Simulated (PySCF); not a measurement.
**Finite-field polarisability of Mg+ (magnesium, charge +1)**

[Ne] 3s1, 2S determinant. Calculation: PySCF 2.14, in aug-cc-pCVTZ; the non-relativistic Hamiltonian (point nucleus). Frozen: 1s2. Energy changes in a uniform field (μhartree):

```json
{"axis": "x", "F (au)": "0.0023", "HF": "-102.605", "MP2": "-95.105", "CCSD": "-95.529", "CCSD(T)": "-95.275"}
{"axis": "x", "F (au)": "0.0046", "HF": "-410.323", "MP2": "-380.394", "CCSD": "-382.077", "CCSD(T)": "-381.062"}
```

Derive α along x at CCSD(T) from the two fields.

With ΔE = −αF²/2 − γF⁴/24, α = −(16 ΔE(F) − ΔE(2F))/(6F²) = 36.02 bohr³.

And the mean polarisability at each level?

HF 38.80, MP2 35.96, CCSD 36.12, CCSD(T) 36.02 bohr³.
